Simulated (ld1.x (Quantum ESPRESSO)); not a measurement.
**tellurium: TM pseudisation with PBE, fully relativistic reference atom.**

The input file (ld1.x (Quantum ESPRESSO) 7.5):

```
&input
   title='Te', zed=52., rel=2, dft='PBE', iswitch=3,
   config='[Kr] 4d10 5s1 5p5', rel_dist='average',
   nld=3, rlderiv=1.90, eminld=-3.0, emaxld=5.0, deld=0.02
 /
 &inputp
   pseudotype=2, tm=.true., lloc=1,
   nlcc=.true., new_core_ps=.true., rcore=1.20,
   file_pseudopw='Te.UPF', file_wfcaegen='ae.wfc', file_wfcncgen='nc.wfc', file_beta='beta', file_chi='chi'
 /
2
5S  1  0   1.00   0.00  1.35  1.35  0.0
5P  2  1   5.00   0.00  1.75  1.75  0.0
 &test
   configts(1)='5s1 5p5'
 /
```

Command:

```bash
ld1.x < Te.in > Te.out
```

Output (shortened: banner, matrices, multipoles, cross overlaps and the repeated all-electron block are left out):

```
Program LD1 v.7.5
     --------------------------- All-electron run ----------------------------

     Te
     dirac relativistic calculation

     atomic number is 52.00
     dft =PBE   lsd =0 sic =0 latt =0  beta=0.20 tr2=1.0E-14
     Exchange-correlation= PBE
                           (   1   4   3   4   0   0   0)
     mesh =1245 r(mesh) =  99.36066 a.u. xmin = -7.00 dx = 0.01250
     1 Ry =  13.60569312 eV, c = 137.03599908

     n l j   nl                  e(Ry)          e(Ha)          e(eV)
     Spin orbit split results
     1 0 0.5 1S 1( 2.00)     -2323.1675     -1161.5838    -31608.3047
     2 0 0.5 2S 1( 2.00)      -356.2261      -178.1130     -4846.7028
     2 1 0.5 2P 1( 2.00)      -333.7499      -166.8749     -4540.8986
     2 1 1.5 2P 1( 4.00)      -313.5752      -156.7876     -4266.4084
     3 0 0.5 3S 1( 2.00)       -70.9769       -35.4884      -965.6893
     3 1 0.5 3P 1( 2.00)       -61.7388       -30.8694      -839.9985
     3 1 1.5 3P 1( 4.00)       -57.9786       -28.9893      -788.8386
     4 0 0.5 4S 1( 2.00)       -12.1743        -6.0871      -165.6397
     4 1 0.5 4P 1( 2.00)        -8.9996        -4.4998      -122.4463
     4 1 1.5 4P 1( 4.00)        -8.2856        -4.1428      -112.7314
     3 2 1.5 3D 1( 4.00)       -41.6900       -20.8450      -567.2215
     3 2 2.5 3D 1( 6.00)       -40.9038       -20.4519      -556.5245
     4 2 1.5 4D 1( 4.00)        -3.2212        -1.6106       -43.8268
     4 2 2.5 4D 1( 6.00)        -3.1131        -1.5565       -42.3556
     5 0 0.5 5S 1( 1.00)        -1.1641        -0.5821       -15.8388
     5 1 0.5 5P 1( 1.67)        -0.5201        -0.2600        -7.0762
     5 1 1.5 5P 1( 3.33)        -0.4590        -0.2295        -6.2445
     Averaged results
     1 0     1S 1( 2.00)     -2323.1675     -1161.5838    -31608.3047
     2 0     2S 1( 2.00)      -356.2261      -178.1130     -4846.7028
     2 1     2P 1( 6.00)      -320.3001      -160.1501     -4357.9051
     3 0     3S 1( 2.00)       -70.9769       -35.4884      -965.6893
     3 1     3P 1( 6.00)       -59.2320       -29.6160      -805.8919
     4 0     4S 1( 2.00)       -12.1743        -6.0871      -165.6397
     4 1     4P 1( 6.00)        -8.5236        -4.2618      -115.9697
     3 2     3D 1(10.00)       -41.2183       -20.6091      -560.8033
     4 2     4D 1(10.00)        -3.1563        -1.5782       -42.9441
     5 0     5S 1( 1.00)        -1.1641        -0.5821       -15.8388
     5 1     5P 1( 5.00)        -0.4793        -0.2397        -6.5217

     final scf error:  9.5E-15 reached in  24 iterations

     Etot =  -13592.935786 Ry,   -6796.467893 Ha, -184941.312942 eV

     Ekin =   14375.746628 Ry,    7187.873314 Ha,  195591.997038 eV
     Encl =  -33016.314624 Ry,  -16508.157312 Ha, -449209.844827 eV
     Eh   =    5399.643227 Ry,    2699.821613 Ha,   73465.888715 eV
     Exc  =    -352.011017 Ry,    -176.005508 Ha,   -4789.353868 eV

     normalization and overlap integrals

     s(1S/1S) =  1.000000  <r> =   0.0278  <r2> =    0.0010  r(max) =   0.0178
     s(2S/2S) =  1.000000  <r> =   0.1194  <r2> =    0.0169  r(max) =   0.1014
     s(2P/2P) =  1.000000  <r> =   0.1008  <r2> =    0.0125  r(max) =   0.0780
     s(2P/2P) =  1.000000  <r> =   0.1064  <r2> =    0.0138  r(max) =   0.0830
     s(3S/3S) =  1.000000  <r> =   0.3218  <r2> =    0.1185  r(max) =   0.2934
     s(3P/3P) =  1.000000  <r> =   0.3122  <r2> =    0.1133  r(max) =   0.2791
     s(3P/3P) =  1.000000  <r> =   0.3236  <r2> =    0.1215  r(max) =   0.2897
     s(4S/4S) =  1.000000  <r> =   0.7645  <r2> =    0.6608  r(max) =   0.7038
     s(4P/4P) =  1.000000  <r> =   0.8014  <r2> =    0.7325  r(max) =   0.7216
     s(4P/4P) =  1.000000  <r> =   0.8299  <r2> =    0.7856  r(max) =   0.7492
     s(3D/3D) =  1.000000  <r> =   0.2947  <r2> =    0.1030  r(max) =   0.2372
     s(3D/3D) =  1.000000  <r> =   0.2983  <r2> =    0.1054  r(max) =   0.2402
     s(4D/4D) =  1.000000  <r> =   0.9629  <r2> =    1.0896  r(max) =   0.8076
     s(4D/4D) =  1.000000  <r> =   0.9750  <r2> =    1.1174  r(max) =   0.8177
     s(5S/5S) =  1.000000  <r> =   2.0675  <r2> =    4.8519  r(max) =   1.7749
     s(5P/5P) =  1.000000  <r> =   2.5358  <r2> =    7.4331  r(max) =   2.0881
     s(5P/5P) =  1.000000  <r> =   2.6601  <r2> =    8.1923  r(max) =   2.1679

     ------------------------ End of All-electron run ------------------------

     --------------------- Generating NC pseudopotential ---------------------

      Generating local pot.: lloc=1, j= 0.50, matching radius rcloc =   1.7500

      Generating local pot.: lloc=1, j= 1.50, matching radius rcloc =   1.7500

      Computing core charge for nlcc:

       r > 1.20 : true rho core
      Core charge pseudized with two Bessel functions
      Integrated core pseudo-charge :  23.65

     Fully relativistic calculation: |psi|^2

     Wfc 5S LC norm =  0.99989783 SC norm =  0.00009574 missing  0.00000643

      Wfc   5S  rcut= 1.348  Using Troullier-Martins method

     ------------------- End of pseudopotential generation -------------------

     Computing logarithmic derivative in   1.90128
     Computing logarithmic derivative in   1.90128
     Computing the partial wave expansion
     R is outside the sphere for l=    0 j= 0.50
       no projector for channel:   1
       no projector for channel:   1

     ---------------------- Testing the pseudopotential ----------------------

     Te
     dirac relativistic calculation

     atomic number is 52.00   valence charge is  6.00
     dft =PBE   lsd =0 sic =0 latt =0  beta=0.20 tr2=1.0E-14
     mesh =1245 r(mesh) =  99.36066 xmin = -7.00 dx = 0.01250

     n l  j  nl             e AE (Ry)       e PS (Ry)    De AE-PS (Ry)
     1 0 0.5 5S   1( 1.00)       -1.16413       -1.16412       -0.00002
     2 1 0.5 5P   1( 1.67)       -0.52009       -0.47713       -0.04296  !
     2 1 1.5 5P   1( 3.33)       -0.45896       -0.47713        0.01817  !

     eps = 9.6E-15  iter = 12

     Etot =  -13592.935786 Ry,   -6796.467893 Ha, -184941.312942 eV
     Etotps =   -72.670975 Ry,     -36.335488 Ha,    -988.738986 eV

     Ekin =       5.225772 Ry,       2.612886 Ha,      71.100253 eV
     Encl =     -29.115342 Ry,     -14.557671 Ha,    -396.134412 eV
     Ehrt =      12.852296 Ry,       6.426148 Ha,     174.864395 eV
     Ecxc =     -61.360218 Ry,     -30.680109 Ha,    -834.848292 eV
     (Ecc =     -57.010258 Ry,     -28.505129 Ha,    -775.664076 eV)
     Epseu=      -0.273483 Ry,      -0.136742 Ha,      -3.720930 eV

     ---------------------- End of pseudopotential test ----------------------
```

Note: ghost state, extra bound levels that the all-electron valence spectrum of the same l lacks: s at -111.9 eV. A true bound ghost makes a file unfit for plane-wave use. The potential misses its own reference levels by up to 0.6 eV.

Generation and configuration tests took about 2.3 s on one core of a shared server CPU.
